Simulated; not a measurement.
Results of a calculation; reference values are marked as such.
Species: the nitrogen ion N3+. Configuration: [He] 2s2 (the NIST ground configuration). Code: a radial shooting solver on a logarithmic mesh with Libxc functionals. Model: scalar-relativistic Kohn-Sham, exchange-only LDA, spin-unpolarised, spherical densities, finite nucleus; Fermi nuclear charge, rms radius 2.5582 fm.

Local quantities along the radius. ELF = 1/(1 + alpha^2) is the electron localisation function; alpha = (tau - tau_W)/tau_unif compares the Pauli kinetic energy density with that of the uniform gas; -r V(r) is the screened charge that the Kohn-Sham potential presents (atomic units); s = |grad rho|/(2 (3 pi^2)^(1/3) rho^(4/3)) is the reduced gradient; 4 pi r^2 rho is in e/bohr. tau is taken from the large components.

| r (bohr) | ELF | alpha | -r V(r) | s | 4 pi r^2 rho |
|---|---|---|---|---|---|
| 0.00719 | 1.000 | 1.863e-06 | 6.927 | 0.4032 | 0.1237 |
| 0.007914 | 1.000 | 2.260e-06 | 6.920 | 0.4036 | 0.1484 |
| 0.008781 | 1.000 | 2.791e-06 | 6.910 | 0.4043 | 0.1804 |
| 0.009666 | 1.000 | 3.401e-06 | 6.901 | 0.4052 | 0.2158 |
| 0.01073 | 1.000 | 4.222e-06 | 6.890 | 0.4064 | 0.2618 |
| 0.01181 | 1.000 | 5.169e-06 | 6.879 | 0.4078 | 0.3123 |
| 0.0131 | 1.000 | 6.452e-06 | 6.865 | 0.4097 | 0.3776 |
| 0.01442 | 1.000 | 7.940e-06 | 6.852 | 0.4116 | 0.4490 |
| 0.016 | 1.000 | 9.972e-06 | 6.835 | 0.4141 | 0.5406 |
| 0.01761 | 1.000 | 0.00001234 | 6.818 | 0.4167 | 0.6403 |
| 0.01939 | 1.000 | 0.00001533 | 6.799 | 0.4197 | 0.7566 |
| 0.02151 | 1.000 | 0.00001945 | 6.777 | 0.4234 | 0.9041 |
| 0.02368 | 1.000 | 0.00002433 | 6.754 | 0.4272 | 1.063 |
| 0.02628 | 1.000 | 0.00003115 | 6.726 | 0.4319 | 1.261 |
| 0.02892 | 1.000 | 0.00003930 | 6.699 | 0.4369 | 1.472 |
| 0.03209 | 1.000 | 0.00005082 | 6.665 | 0.4429 | 1.734 |
| 0.03533 | 1.000 | 0.00006477 | 6.631 | 0.4491 | 2.008 |
| 0.0392 | 1.000 | 0.00008478 | 6.590 | 0.4568 | 2.342 |
| 0.04315 | 1.000 | 0.0001094 | 6.549 | 0.4647 | 2.685 |
| 0.0475 | 1.000 | 0.0001421 | 6.505 | 0.4737 | 3.062 |
| 0.0527 | 1.000 | 0.0001903 | 6.452 | 0.4846 | 3.506 |
| 0.05801 | 1.000 | 0.0002512 | 6.398 | 0.4961 | 3.945 |
| 0.06437 | 1.000 | 0.0003429 | 6.336 | 0.5102 | 4.446 |
| 0.07085 | 1.000 | 0.0004618 | 6.273 | 0.5250 | 4.923 |
| 0.07862 | 1.000 | 0.0006454 | 6.201 | 0.5433 | 5.442 |
| 0.08654 | 1.000 | 0.0008904 | 6.129 | 0.5626 | 5.909 |
| 0.09603 | 1.000 | 0.001281 | 6.047 | 0.5868 | 6.381 |
| 0.1057 | 1.000 | 0.001820 | 5.966 | 0.6124 | 6.766 |
| 0.1164 | 1.000 | 0.002628 | 5.882 | 0.6421 | 7.079 |
| 0.1291 | 1.000 | 0.003995 | 5.787 | 0.6794 | 7.314 |
| 0.1421 | 1.000 | 0.006005 | 5.695 | 0.7199 | 7.412 |
| 0.1577 | 1.000 | 0.009577 | 5.594 | 0.7715 | 7.372 |
| 0.1736 | 1.000 | 0.01512 | 5.498 | 0.8280 | 7.188 |
| 0.1926 | 0.999 | 0.02559 | 5.391 | 0.9008 | 6.825 |
| 0.212 | 0.998 | 0.04291 | 5.292 | 0.9811 | 6.350 |
| 0.2352 | 0.994 | 0.07797 | 5.183 | 1.085 | 5.703 |
| 0.259 | 0.981 | 0.1403 | 5.080 | 1.199 | 5.019 |
| 0.285 | 0.936 | 0.2611 | 4.976 | 1.329 | 4.291 |
| 0.3163 | 0.782 | 0.5287 | 4.861 | 1.485 | 3.507 |
| 0.3482 | 0.486 | 1.028 | 4.754 | 1.621 | 2.838 |
| 0.3863 | 0.191 | 2.060 | 4.636 | 1.712 | 2.226 |
| 0.4252 | 0.073 | 3.561 | 4.529 | 1.663 | 1.798 |
| 0.4718 | 0.036 | 5.175 | 4.419 | 1.385 | 1.506 |
| 0.5194 | 0.033 | 5.387 | 4.325 | 0.9735 | 1.393 |
| 0.5763 | 0.061 | 3.919 | 4.234 | 0.5696 | 1.416 |
| 0.6344 | 0.166 | 2.240 | 4.158 | 0.3746 | 1.534 |
| 0.6983 | 0.454 | 1.097 | 4.085 | 0.3401 | 1.697 |
| 0.7748 | 0.822 | 0.4647 | 4.007 | 0.4087 | 1.869 |
| 0.8529 | 0.960 | 0.2036 | 3.936 | 0.5188 | 1.975 |
| 0.9464 | 0.993 | 0.08211 | 3.859 | 0.6639 | 1.994 |
| 1.042 | 0.999 | 0.03521 | 3.789 | 0.8177 | 1.908 |
| 1.156 | 1.000 | 0.01389 | 3.714 | 1.012 | 1.710 |
| 1.272 | 1.000 | 0.005788 | 3.647 | 1.228 | 1.454 |
| 1.412 | 1.000 | 0.002181 | 3.577 | 1.524 | 1.136 |
| 1.554 | 1.000 | 0.0008573 | 3.514 | 1.879 | 0.8429 |
| 1.711 | 1.000 | 0.0003239 | 3.453 | 2.353 | 0.5820 |
| 1.898 | 1.000 | 0.0001070 | 3.387 | 3.068 | 0.3568 |
| 2.089 | 1.000 | 0.00003628 | 3.329 | 4.013 | 0.2080 |
| 2.318 | 1.000 | 0.00001044 | 3.267 | 5.529 | 0.1044 |
| 2.552 | 1.000 | 3.060e-06 | 3.214 | 7.669 | 0.04982 |
| 2.832 | 1.000 | 7.347e-07 | 3.163 | 11.35 | 0.01975 |
| 3.117 | 1.000 | 1.779e-07 | 3.121 | 16.96 | 0.007420 |
| 3.459 | 1.000 | 3.379e-08 | 3.084 | 27.45 | 0.002217 |
| 3.807 | 1.000 | 6.410e-09 | 3.057 | 44.93 | 0.0006257 |

On this mesh the ELF has minima near r = 0.52 bohr, which separate the shells.

Self-consistent cycle (total energy in hartree, residual of the potential): 1: -50.332972, 2e+00; 2: -50.402694, 2e+00; 3: -50.460103, 2e-02; 4: -50.460118, 8e-03; 5: -50.460118, 7e-04; 6: -50.460118, 2e-06; 7: -50.460118, 9e-07; 8: -50.460118, 5e-07; 9: -50.460118, 2e-07; 10: -50.460118, 1e-07; 11: -50.460118, 6e-08; 12: -50.460118, 1e-10.

The calculation behind this took 0.04 s on one thread (processor not recorded).
